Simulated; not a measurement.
Reactions of CH6F2GeSi, SMILES `F[SiH](F)[CH2][GeH3]`.

Program: an electronic-structure code. Geometries: PBE0-D4/def2-TZVP. ΔE: electronic, gas phase. CCSD(T)/CBS is the MP2 limit (def2-TZVPP, def2-QZVPP) plus CCSD(T) − MP2 in def2-TZVPP, frozen cores. This one scheme is used for every species. No spin–orbit coupling; open shells (•) take unrestricted orbitals. def2 core potentials past Kr. For Ge, I outer-core shells are correlated without core-valence functions, which leaves a few kJ/mol of doubt a bond. Scalar relativity is left out up to krypton. One conformer a species, not always the lowest.

Question: Order these by ΔE at CCSD(T)/CBS, lowest first. (Estimate.)
A. `F[SiH](F)[CH2][GeH3]` + CH₃OH → `C[O][GeH3]` + `C[SiH](F)F`
B. `F[SiH](F)[CH2][GeH3]` + H₂ → `F[SiH2]F` + `[CH3][GeH3]`
C. `F[SiH](F)[CH2][GeH3]` + HI → `[GeH3][I]` + `C[SiH](F)F`
D. `F[SiH](F)[CH2][GeH3]` → `F[CH2][GeH]([F])[SiH3]`
E. `F[SiH](F)[CH2][GeH3]` → `[CH2][GeH3]`• + `F[SiH]F`•
F. `F[SiH](F)[CH2][GeH3]` + `N[SiH3]` → `[SiH3]N[CH2][GeH3]` + `F[SiH2]F`
G. `F[SiH](F)[CH2][GeH3]` → `C[SiH](F)F` + `[GeH2]`
H. `F[SiH](F)[CH2][GeH3]` + `N=CF` → `N=[C](F)[GeH3]` + `C[SiH](F)F`

Answer: C (-91.0 kJ/mol), A (-28.8 kJ/mol), B (-0.6 kJ/mol), H (+9.8 kJ/mol), F (+110.4 kJ/mol), G (+161.4 kJ/mol), D (+345.6 kJ/mol), E (+430.4 kJ/mol).

Largest T1 diagnostic: 0.014, for `F[SiH]F`•.

Wall-clock times of runs on species here (2 to 13 atoms): PBE0-D4/def2-TZVPP single point (17 runs), 0.05 to 6.5 s each; PBE0-D4/def2-TZVP vibrational analysis (15 runs), 0.15 s to 2.3 min each. They ran on 2 to 4 threads of various AMD EPYC, Arm Neoverse and Intel Xeon processors (where recorded). Some hosts were shared, and the program was a development build.
